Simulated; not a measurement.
The numbers below are computed, except where a source is named.
The table gives one normalised radial function P(r) = r R(r) (large component) of Sg3+ in [Rn] 5f14 6d3 (r in bohr). Code: a radial shooting solver on a logarithmic mesh with Libxc functionals. Model: Dirac Kohn-Sham, Slater X-alpha with alpha = 0.735, spin-unpolarised, spherical densities, point nucleus; open shells fill j = l - 1/2 first.

| r | P |
|---|---|
| 0.0005511 | 0.0000 |
| 0.0008696 | 0.0000 |
| 0.001372 | 0.0000 |
| 0.002165 | 0.0000 |
| 0.003388 | 0.0000 |
| 0.005345 | 0.0001 |
| 0.008434 | 0.0003 |
| 0.01331 | 0.0012 |
| 0.02099 | 0.0056 |
| 0.03312 | 0.0236 |
| 0.05226 | 0.0869 |
| 0.0818 | 0.2529 |
| 0.1291 | 0.5362 |
| 0.2036 | 0.6397 |
| 0.3213 | 0.0483 |
| 0.5069 | -0.9295 |
| 0.7997 | -1.1504 |
| 1.262 | -0.6311 |
| 1.975 | -0.1844 |
| 3.116 | -0.0235 |
| 4.916 | -0.0008 |

Which n and l does it have? It may be an empty orbital.

Answer. n = 5, l = 3: the number of nodes gives n - l - 1 = 1, the rise at small r points to l (for j = l - 1/2 the large component starts as r^gamma with gamma = sqrt(l^2 - (Z/c)^2) = 2.90 and the r^(l+1) term takes over further out; the orbital of l - 1 with the same j starts with the same power, but with a larger coefficient, and does not steepen), and the extent must fit the shell. The curve is that of 5f5/2; the two j differ most near the nucleus, where j = l - 1/2 has the larger amplitude, and in heavy atoms j = l - 1/2 is also the more compact. 5f5/2: eigenvalue -59.128 eV, 1 radial node at r = 0.329 bohr, <r> = 0.847 bohr, 90 % of the charge inside 1.31 bohr.

The calculation behind this needed 0.18 s of wall time on one thread (processor not recorded).
